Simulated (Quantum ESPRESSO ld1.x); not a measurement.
Results of a calculation; reference values are marked as such.
No+, configuration [Xe] 4f14 5d10 5f14 6s1 6p6 7s1 6d1 (not the ground configuration). Level of theory: Dirac Kohn-Sham, Engel-Vosko exchange with Perdew-Wang LDA correlation, spin-unpolarised, spherical densities, point nucleus; open shells are shared between the two j in proportion to 2j + 1 (ld1.x of Quantum ESPRESSO 7.5).

Unscreened Slater integrals over Kohn-Sham orbitals (eV). Large and small components are both included. Empty in this configuration: 6f5/2, 6f7/2, 7d3/2, 7d5/2, 7p3/2.

integral,value
"F0(6f7/2,6f7/2)",2.7901
"F2(6f7/2,6f7/2)",1.5446
"F4(6f7/2,6f7/2)",1.0283
"F6(6f7/2,6f7/2)",0.75960
"F0(6f7/2,6f5/2)",2.7937
"F2(6f7/2,6f5/2)",1.5462
"F4(6f7/2,6f5/2)",1.0292
"G2(6f7/2,6f5/2)",1.5461
"G4(6f7/2,6f5/2)",1.0291
"G6(6f7/2,6f5/2)",0.76017
"F0(6f7/2,7d5/2)",2.9526
"F2(6f7/2,7d5/2)",1.5652
"F4(6f7/2,7d5/2)",1.0508
"G1(6f7/2,7d5/2)",1.8478
"G3(6f7/2,7d5/2)",1.2175
"G5(6f7/2,7d5/2)",0.88365
"F0(6f7/2,7d3/2)",2.9919
"F2(6f7/2,7d3/2)",1.6042
"G3(6f7/2,7d3/2)",1.2551
"G5(6f7/2,7d3/2)",0.90785
"F0(6f7/2,7p3/2)",3.3371
"F2(6f7/2,7p3/2)",1.4623
"G2(6f7/2,7p3/2)",1.1305
"G4(6f7/2,7p3/2)",0.76154
"F0(6f5/2,6f5/2)",2.7973
"F2(6f5/2,6f5/2)",1.5478
"F4(6f5/2,6f5/2)",1.0300
"F0(6f5/2,7d5/2)",2.9569
"F2(6f5/2,7d5/2)",1.5673
"F4(6f5/2,7d5/2)",1.0520
"G1(6f5/2,7d5/2)",1.8468
"G3(6f5/2,7d5/2)",1.2184
"G5(6f5/2,7d5/2)",0.88449
"F0(6f5/2,7d3/2)",2.9965
"F2(6f5/2,7d3/2)",1.6067
"G1(6f5/2,7d3/2)",1.9228
"G3(6f5/2,7d3/2)",1.2567
"F0(6f5/2,7p3/2)",3.3448
"F2(6f5/2,7p3/2)",1.4694
"G2(6f5/2,7p3/2)",1.1399
"G4(6f5/2,7p3/2)",0.76760
"F0(7d5/2,7d5/2)",3.1919
"F2(7d5/2,7d5/2)",1.6616
"F4(7d5/2,7d5/2)",1.1383
"F0(7d5/2,7d3/2)",3.2334
"F2(7d5/2,7d3/2)",1.7004
"G2(7d5/2,7d3/2)",1.6912
"G4(7d5/2,7d3/2)",1.1617
"F0(7d5/2,7p3/2)",3.6918
"F2(7d5/2,7p3/2)",1.5636
"G1(7d5/2,7p3/2)",1.1046
"G3(7d5/2,7p3/2)",0.79043
"F0(7d3/2,7d3/2)",3.2789
"F2(7d3/2,7d3/2)",1.7502
"F0(7d3/2,7p3/2)",3.7625
"F2(7d3/2,7p3/2)",1.6671
"G1(7d3/2,7p3/2)",1.3670
"G3(7d3/2,7p3/2)",0.93752
"F0(7p3/2,7p3/2)",4.8295
"F2(7p3/2,7p3/2)",2.6606

Cost: the run behind this took 1.4 s of wall time on one thread (processor not recorded).
